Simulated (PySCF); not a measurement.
NMR data simulated for an unnamed compound:

¹H NMR (500 MHz, computed): δ 8.77 (s, 1H), 8.14 (d, 1H), 7.90 (d, 1H), 4.62 (s, 3H).

¹³C{¹H} NMR (computed): δ 182.3 (C), 148.9 (C), 147.9 (C), 143.9 (CH), 141.6 (C), 141.3 (CH), 141.1 (CH).

PySCF 2.14.0 with density-fitted response routines calculation with structure optimised with GFN2-xTB and shieldings: GIAO PBE0/pcSseg-1; one conformer, one averaged value for each set of equivalent atoms, non-relativistic, no solvent model.

Referencing at the same level of theory: ¹H and ¹³C against TMS.

Problem. Which of these does the molecule contain: a non-aromatic C=C double bond, an N-methyl group, a Si–H bond, an NH or NH2 group, a benzene ring?

Solution. 
- A non-aromatic C=C double bond: no.
- An N-methyl group: no.
- A Si–H bond: yes (δH 4.62 (s)).
- An NH or NH2 group: no.
- A benzene ring: yes.

The data belong to SMILES ClC(=O)c1cc(Cl)ccc1[SiH3], C7H6Cl2OSi; they needn't prove each group on their own.

Carbon signals by region: 1 in the far downfield region (above 160 ppm), 6 in the sp2 and nitrile region (100–160 ppm). Above 160 ppm: 182.3, carbonyl carbon.

Carbons that carry Cl, above all several Cl atoms, come out too deshielded, partly because spin–orbit coupling is missing. Shifts are as computed. Against solution values, carbons near 30 ppm lie about +3 ppm off and those near 130 ppm about +5 ppm; carbons on Cl a further +6 ppm. Of 1211 compounds with measured shifts, 218 miss one by over three times the rms of a fit or turn the order of signals round; such compounds aren't used in these exercises. No couplings were computed; multiplicities are counted from neighbouring protons, with m where these are inequivalent, close in shift, in a saturated or five-membered ring or joined by F or P, and br s for small geminal =CH2 splittings.

The PBE0/pcSseg-1 NMR shielding run behind this (17 atoms in its input) took 1.8 min of wall time on one thread (processor not recorded).
